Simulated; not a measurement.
Born–Oppenheimer molecular dynamics of AlFH7NO2 (12 atoms, charge 0, multiplicity 1). It starts from a rough guess of a transition structure, not a stationary point.

Level of theory: UKS B3LYP-D4/STO-3G.

```
ensemble                      : NVE (velocity Verlet)
time step                     : 0.5 fs
steps asked                   : 150
starting velocities drawn for : 300 K
seed                          : 112804
```

Frames 1 fs apart, positions in Å.

Velocities at 35 fs (Å/ps):

```
Al -17.59 5.45 -7.52
H 22.45 41.40 -3.39
O 8.47 -2.82 11.68
O 12.41 -7.73 -1.08
H -70.85 -40.43 -9.20
F 13.33 -3.76 5.35
H 56.71 36.14 28.14
N 3.23 -2.92 0.60
H -54.80 11.03 -35.50
H -36.81 62.72 -31.79
H -31.30 8.53 -48.16
H -42.06 13.57 23.70
```

```xyz
12
Properties=species:S:1:pos:R:3 time_fs=35 energy_less_start_eV=-2.377 T=2130
Al -0.798 -0.664 -0.180
H -0.693 0.999 -0.595
O -0.915 -1.757 -1.581
O -2.251 -0.944 0.688
H 1.265 -0.040 0.700
F 0.691 -0.947 0.682
H 0.523 1.375 -0.011
N 1.485 1.331 0.414
H -0.274 -2.465 -1.847
H -2.726 -1.774 0.522
H 1.707 1.849 1.321
H 2.312 1.325 -0.267
12
Properties=species:S:1:pos:R:3 time_fs=36 energy_less_start_eV=-2.069 T=1897
Al -0.816 -0.659 -0.188
H -0.669 1.030 -0.594
O -0.907 -1.759 -1.569
O -2.238 -0.950 0.687
H 1.196 -0.071 0.689
F 0.704 -0.951 0.687
H 0.571 1.416 0.012
N 1.489 1.327 0.415
H -0.320 -2.458 -1.881
H -2.766 -1.724 0.485
H 1.674 1.858 1.269
H 2.267 1.341 -0.241
12
Properties=species:S:1:pos:R:3 time_fs=37 energy_less_start_eV=-1.855 T=1735
Al -0.834 -0.654 -0.198
H -0.644 1.037 -0.584
O -0.900 -1.759 -1.556
O -2.224 -0.955 0.688
H 1.141 -0.073 0.678
F 0.717 -0.956 0.693
H 0.591 1.467 0.018
N 1.494 1.321 0.418
H -0.344 -2.466 -1.915
H -2.816 -1.698 0.436
H 1.643 1.875 1.221
H 2.228 1.364 -0.224
12
Properties=species:S:1:pos:R:3 time_fs=38 energy_less_start_eV=-2.038 T=1872
Al -0.852 -0.648 -0.208
H -0.622 1.020 -0.566
O -0.895 -1.757 -1.542
O -2.211 -0.959 0.690
H 1.107 -0.040 0.667
F 0.729 -0.963 0.698
H 0.583 1.527 0.006
N 1.500 1.313 0.422
H -0.347 -2.486 -1.949
H -2.868 -1.685 0.379
H 1.618 1.910 1.194
H 2.216 1.393 -0.229
12
Properties=species:S:1:pos:R:3 time_fs=39 energy_less_start_eV=-2.287 T=2058
Al -0.870 -0.644 -0.220
H -0.602 0.980 -0.543
O -0.891 -1.754 -1.527
O -2.198 -0.962 0.693
H 1.091 0.021 0.658
F 0.740 -0.971 0.704
H 0.559 1.589 -0.020
N 1.503 1.302 0.427
H -0.340 -2.504 -1.976
H -2.909 -1.668 0.319
H 1.603 1.963 1.192
H 2.232 1.427 -0.260
12
Properties=species:S:1:pos:R:3 time_fs=40 energy_less_start_eV=-2.101 T=1916
Al -0.887 -0.639 -0.233
H -0.587 0.924 -0.515
O -0.887 -1.752 -1.513
O -2.187 -0.966 0.696
H 1.090 0.087 0.652
F 0.749 -0.978 0.709
H 0.536 1.645 -0.050
N 1.505 1.291 0.432
H -0.331 -2.510 -1.991
H -2.929 -1.637 0.263
H 1.596 2.025 1.203
H 2.264 1.466 -0.302
12
Properties=species:S:1:pos:R:3 time_fs=41 energy_less_start_eV=-1.612 T=1545
Al -0.902 -0.634 -0.247
H -0.578 0.860 -0.486
O -0.883 -1.749 -1.500
O -2.179 -0.971 0.701
H 1.097 0.139 0.651
F 0.758 -0.985 0.714
H 0.524 1.687 -0.079
N 1.506 1.282 0.437
H -0.326 -2.496 -1.989
H -2.925 -1.588 0.214
H 1.595 2.079 1.213
H 2.293 1.504 -0.337
12
Properties=species:S:1:pos:R:3 time_fs=42 energy_less_start_eV=-1.268 T=1281
Al -0.916 -0.630 -0.261
H -0.572 0.798 -0.459
O -0.879 -1.748 -1.488
O -2.173 -0.977 0.707
H 1.108 0.159 0.656
F 0.765 -0.991 0.718
H 0.530 1.709 -0.101
N 1.507 1.277 0.441
H -0.325 -2.463 -1.971
H -2.898 -1.525 0.175
H 1.600 2.115 1.212
H 2.307 1.535 -0.352
12
Properties=species:S:1:pos:R:3 time_fs=43 energy_less_start_eV=-1.281 T=1290
Al -0.928 -0.627 -0.276
H -0.569 0.749 -0.437
O -0.875 -1.746 -1.476
O -2.170 -0.984 0.713
H 1.118 0.138 0.668
F 0.772 -0.995 0.722
H 0.555 1.710 -0.112
N 1.508 1.277 0.443
H -0.324 -2.417 -1.942
H -2.857 -1.455 0.142
H 1.608 2.126 1.197
H 2.302 1.554 -0.344
12
Properties=species:S:1:pos:R:3 time_fs=44 energy_less_start_eV=-1.567 T=1508
Al -0.938 -0.625 -0.291
H -0.566 0.722 -0.422
O -0.872 -1.745 -1.465
O -2.169 -0.991 0.721
H 1.127 0.077 0.686
F 0.777 -0.998 0.724
H 0.599 1.688 -0.110
N 1.509 1.283 0.443
H -0.313 -2.370 -1.912
H -2.819 -1.388 0.109
H 1.618 2.112 1.170
H 2.279 1.562 -0.313
12
Properties=species:S:1:pos:R:3 time_fs=45 energy_less_start_eV=-1.864 T=1730
Al -0.947 -0.624 -0.305
H -0.562 0.723 -0.415
O -0.871 -1.743 -1.454
O -2.168 -0.997 0.731
H 1.136 -0.013 0.708
F 0.781 -1.000 0.727
H 0.655 1.651 -0.098
N 1.510 1.294 0.442
H -0.283 -2.337 -1.890
H -2.797 -1.333 0.066
H 1.630 2.082 1.137
H 2.248 1.559 -0.268
12
Properties=species:S:1:pos:R:3 time_fs=46 energy_less_start_eV=-1.666 T=1576
Al -0.954 -0.623 -0.319
H -0.558 0.748 -0.417
O -0.871 -1.741 -1.444
O -2.168 -1.003 0.743
H 1.149 -0.109 0.732
F 0.784 -1.001 0.728
H 0.707 1.605 -0.083
N 1.511 1.306 0.441
H -0.229 -2.319 -1.879
H -2.795 -1.290 0.011
H 1.642 2.047 1.110
H 2.222 1.549 -0.221
```

Of the whole run (75 fs, mean temperature of the second half 1544 K): The conserved energy stayed within 1.7 meV per atom of its start (net change -0.63 meV per atom), so the integration is sound. The kinetic energy rose, since the run started high on the potential surface and went downhill. It ends in pieces (AlFH4O2 + H3N), so much of that is their flight and rotation, not heat. A run of 0.075 ps of so small a system gives no equilibrium averages. The orbitals were unrestricted but ended closed-shell. Limits of this set-up: minimal basis.

Run time: 9.3 min on 1 thread of Arm Neoverse V1 (shared host), peak memory 0.14 GiB.
